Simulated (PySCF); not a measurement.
Nonlinear optical response: `C1C(B(O)O)C1`, C$_{3}$H$_{7}$BO$_{2}$

Geometry:
```tsv
atom	x (Å)	y (Å)	z (Å)
O1	0.489	1.791	-1.621
B2	0.239	0.574	-1.041
O3	0.200	-0.516	-1.861
C4	0.000	0.377	0.478
C5	-0.987	-0.681	0.931
C6	0.462	-0.908	1.133
H7	0.502	2.514	-0.992
H8	0.356	-0.279	-2.779
H9	0.046	1.255	1.117
H10	-1.489	-1.248	0.158
H11	-1.596	-0.450	1.797
H12	0.858	-0.838	2.138
H13	0.955	-1.632	0.496
```

Method used: PySCF, quadratic response CAM-B3LYP/def2-TZVPD first hyperpolarisability, Taylor convention, gas phase. Geometry: PBE0-D3(BJ)/def2-TZVP.

Give β for the processes computed.

In au, Taylor convention; the vector part is βᵢ = ⅓ Σⱼ (βᵢⱼⱼ + βⱼᵢⱼ + βⱼⱼᵢ); β∥ is 3/5 of the vector part along the dipole, the dipole points from − to +:
| process | λ (nm) | β vector norm | β∥ | β HRS | depolarisation ratio |
| --- | --- | --- | --- | --- | --- |
| static β(0;0,0) | ∞ | 10.7 | -3.2 | 23.5 | 1.55 |
| second harmonic β(−2ω;ω,ω) | 1907 | 11.9 | -3.2 | 24.3 | 1.56 |
| Pockels β(−ω;ω,0) | 1907 | 11.1 | -3.2 | – | – |
| second harmonic β(−2ω;ω,ω) | 1064 | 15.2 | -3.2 | 26.2 | 1.59 |
| Pockels β(−ω;ω,0) | 1064 | 12.0 | -3.2 | – | – |

Which lowest excitations, dipole and polarisabilities go with it?

S1 7.47 eV (f = 0.000); S2 7.53 eV (f = 0.013); S3 7.93 eV (f = 0.000); dipole 1.35 D; isotropic α 55.8 au static, 56.0 au at 1907 nm, 56.2 au at 1064 nm, 56.3 au at 953.5 nm, 57.5 au at 532 nm.

Cost: the PySCF run behind this (13 atoms in its input) took 41 s on one thread of AMD EPYC 7R43, with a peak memory of 1.1 GiB. The host was shared with other jobs.
